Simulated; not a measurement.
Basis sets compared for nido-7,8,9,10-C4B7H11 (C₄H₁₁B₇). Total charge 0; singlet. Geometry PBE-D4/def2-SVP. The program on 4 threads of Intel Xeon on a shared host; times are rough, and most runs start from earlier orbitals.

```xyz
22

C    -1.173   -0.732   -0.830
C     1.294   -0.728   -0.508
B    -0.067    1.442    0.469
B     0.982    0.934   -0.860
B    -0.783    0.913   -1.073
B    -0.205    0.045    1.596
C     0.180   -0.461   -1.489
B    -1.503    0.356    0.452
C     0.713   -1.185    0.831
B    -0.898   -1.321    0.659
B     1.341    0.403    0.798
H    -2.001   -1.069   -1.468
H     2.255   -1.123   -0.862
H    -0.107    2.594    0.828
H     1.739    1.572   -1.546
H    -1.320    1.568   -1.930
H    -0.263    0.115    2.799
H     0.330   -0.661   -2.558
H    -2.636    0.685    0.709
H     1.312   -1.864    1.451
H    -1.575   -2.163    1.199
H     2.385    0.679    1.333
```

Binding counts from free atoms (C triplet, B doublet, H doublet) in the same basis, without a counterpoise term.

```json
{"level": "PBE-D4/def2-SVP", "functions": "209", "energy (Eh)": "-332.3989", "HOMO (eV)": "-6.43", "LUMO (eV)": "-0.72", "binding per atom (eV)": "4.75", "wall time": "3.1 s"}
{"level": "PBE0-D4/def2-SVP", "functions": "209", "energy (Eh)": "-332.4811", "HOMO (eV)": "-7.50", "LUMO (eV)": "0.18", "binding per atom (eV)": "4.71", "wall time": "4.1 s"}
```

(1) Estimate the rows for PBE-D4/def2-TZVP, PBE0-D4/def2-TZVP.

## Answers

(1) 
```csv
level,functions,energy (Eh),HOMO (eV),LUMO (eV),binding per atom (eV),wall time
PBE-D4/def2-TZVP,407,-332.7318,-6.46,-0.78,4.68,7.5 s
PBE0-D4/def2-TZVP,407,-332.8077,-7.48,0.08,4.63,12 s
```
